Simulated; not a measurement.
**Nudged elastic band run: C₁₉F₂**

Input:

```yaml
crystal:
  lattice:
    - [7.398, 0.0, 0.0]
    - [-3.699, 6.406856, 0.0]
    - [0.0, 0.0, 13.0]
  atoms:
    - { symbol: C, position: [0.02776545, 0.00059853, 0.05550322] }
    - { symbol: C, position: [0.25138167, 0.11254342, 0.0556371] }
    - { symbol: C, position: [0.02922707, 0.33449088, 0.055558] }
    - { symbol: C, position: [0.25006281, 0.44499355, 0.05557791] }
    - { symbol: C, position: [0.02831616, 0.66641496, 0.05563967] }
    - { symbol: C, position: [0.25083197, 0.77775477, 0.05547305] }
    - { symbol: C, position: [0.36256151, 0.00120778, 0.05547314] }
    - { symbol: C, position: [0.58338661, 0.11173715, 0.05526215] }
    - { symbol: C, position: [0.36169036, 0.33303475, 0.05565802] }
    - { symbol: C, position: [0.58420962, 0.44446024, 0.05558295] }
    - { symbol: C, position: [0.36113821, 0.66722227, 0.05526477] }
    - { symbol: C, position: [0.58476248, 0.77911498, 0.05526683] }
    - { symbol: C, position: [0.69512414, -0.00016571, 0.05526171] }
    - { symbol: C, position: [0.91764585, 0.11117015, 0.05533103] }
    - { symbol: C, position: [0.69454128, 0.33396136, 0.05558731] }
    - { symbol: C, position: [0.91811931, 0.44591864, 0.0556509] }
    - { symbol: C, position: [0.69595422, 0.66777539, 0.05535338] }
    - { symbol: C, position: [0.91664029, 0.77834838, 0.05551015] }
    - { symbol: C, position: [0.67097053, 0.89011146, 0.2925226] }
    - { symbol: F, position: [0.64853673, 1.05359017, 0.31096942] }
    - { symbol: F, position: [0.48475574, 0.72759679, 0.31099388] }
basis:
  ecutwfc: 420.0
kpoints:
  mp_grid: { grid: [2, 2, 1] }
hamiltonian:
  xc: pbe
  dispersion: d3bj
  pseudopotentials: { kind: paw, paw: { folder: soft_1 } }
scf:
  occupations: { method: fermi_dirac, width: 0.05 }
  lower_state_search: "off"
neb:
  images: 7
  f_tol: 0.03
  initial_path: linear
  max_iterations: 29
  final_atoms:
    - { symbol: C, position: [0.02845747, -0.00016571, 0.05526171] }
    - { symbol: C, position: [0.25097918, 0.11117015, 0.05533103] }
    - { symbol: C, position: [0.02787461, 0.33396136, 0.05558731] }
    - { symbol: C, position: [0.25145264, 0.44591864, 0.0556509] }
    - { symbol: C, position: [0.02928755, 0.66777539, 0.05535338] }
    - { symbol: C, position: [0.24997362, 0.77834838, 0.05551015] }
    - { symbol: C, position: [0.36109878, 0.00059853, 0.05550322] }
    - { symbol: C, position: [0.584715, 0.11254342, 0.0556371] }
    - { symbol: C, position: [0.3625604, 0.33449088, 0.055558] }
    - { symbol: C, position: [0.58339614, 0.44499355, 0.05557791] }
    - { symbol: C, position: [0.36164949, 0.66641496, 0.05563967] }
    - { symbol: C, position: [0.5841653, 0.77775477, 0.05547305] }
    - { symbol: C, position: [0.69589484, 0.00120778, 0.05547314] }
    - { symbol: C, position: [0.91671994, 0.11173715, 0.05526215] }
    - { symbol: C, position: [0.69502369, 0.33303475, 0.05565802] }
    - { symbol: C, position: [0.91754295, 0.44446024, 0.05558295] }
    - { symbol: C, position: [0.69447154, 0.66722227, 0.05526477] }
    - { symbol: C, position: [0.91809581, 0.77911498, 0.05526683] }
    - { symbol: C, position: [1.00430386, 0.89011146, 0.2925226] }
    - { symbol: F, position: [0.98187006, 1.05359017, 0.31096942] }
    - { symbol: F, position: [0.81808907, 0.72759679, 0.31099388] }
  order_check: true
```

Command:

```bash
$ dft run input.yaml --threads 1 --pin off --max-ram 3072MiB --backend cpu --events-out ev --progress --plain --runs-dir out
```

Output, in part (warnings, iteration lines):

```
NEB end point (image 0): max|allowed force component| = 2.766e-2 eV/Å (the criterion of neb.relax_end_points is 1.000e-2)
NEB end point (image 8): max|allowed force component| = 2.766e-2 eV/Å (the criterion of neb.relax_end_points is 1.000e-2)
NEB iter   1: max|band force component| = 1.526e-1 eV/Å  barrier→ = 0.0312 eV  barrier← = 0.0312 eV  CI = image 4  Δτ_max = 0.2000 Å  (112 SCF iters)
NEB iter   2: max|band force component| = 9.107e-1 eV/Å  barrier→ = 0.0563 eV  barrier← = 0.0563 eV  CI = image 6  Δτ_max = 0.1011 Å  (73 SCF iters)
NEB iter   3: max|band force component| = 1.136e0 eV/Å  barrier→ = 0.1151 eV  barrier← = 0.1151 eV  CI = image 1  Δτ_max = 0.0504 Å  (61 SCF iters)
NEB iter   4: max|band force component| = 1.138e0 eV/Å  barrier→ = 0.0970 eV  barrier← = 0.0970 eV  CI = image 1  Δτ_max = 0.0999 Å  (59 SCF iters)
NEB iter   5: max|band force component| = 7.970e-1 eV/Å  barrier→ = 0.0356 eV  barrier← = 0.0356 eV  CI = image 1  Δτ_max = 0.0943 Å  (60 SCF iters)
NEB iter   6: max|band force component| = 2.402e-1 eV/Å  barrier→ = 0.0224 eV  barrier← = 0.0224 eV  CI = image 4  Δτ_max = 0.1318 Å  (47 SCF iters)
NEB iter   7: max|band force component| = 1.484e-1 eV/Å  barrier→ = 0.0236 eV  barrier← = 0.0236 eV  CI = image 4  Δτ_max = 0.0365 Å  (59 SCF iters)
NEB iter   8: max|band force component| = 5.468e-2 eV/Å  barrier→ = 0.0235 eV  barrier← = 0.0235 eV  CI = image 4  Δτ_max = 0.0230 Å  (44 SCF iters)
NEB iter   9: max|band force component| = 3.125e-2 eV/Å  barrier→ = 0.0234 eV  barrier← = 0.0234 eV  CI = image 4  Δτ_max = 0.0182 Å  (45 SCF iters)
NEB iter  10: max|band force component| = 3.206e-2 eV/Å  barrier→ = 0.0232 eV  barrier← = 0.0232 eV  CI = image 4  Δτ_max = 0.0091 Å  (46 SCF iters)
NEB iter  11: max|band force component| = 2.608e-2 eV/Å  barrier→ = 0.0230 eV  barrier← = 0.0230 eV  CI = image 4  CI's point: of a kind that is not told: the force calls were inconclusive, a negative curvature could not be distinguished from the path's own, the only one lies far off the path, or fixed occupations may fill a level only in part  Δτ_max = 0.0000 Å  (492 SCF iters)
```

It converged. By the program's own check the climbing image is of a kind that is not told: the force calls were inconclusive, a negative curvature could not be distinguished from the path's own, the only one lies far off the path, or fixed occupations may fill a level only in part (lowest curvatures found: -0.06 and 0.08 eV/Å²). Limits of this set-up: coarse k mesh, slab without dipole correction.

Final band:

| image | path coordinate (Å) | energy (eV) |
| --- | --- | --- |
| 0 | 0.00 | 0.000 |
| 1 | 0.42 | 0.002 |
| 2 | 0.85 | 0.007 |
| 3 | 1.27 | 0.016 |
| 4 | 1.69 | 0.023 |
| 5 | 2.29 | 0.018 |
| 6 | 2.88 | 0.010 |
| 7 | 3.47 | 0.003 |
| 8 | 4.07 | 0.000 |

Time of the run: 17 min on 1 thread of Arm Neoverse V2 (shared host), peak memory 1.2 GiB.
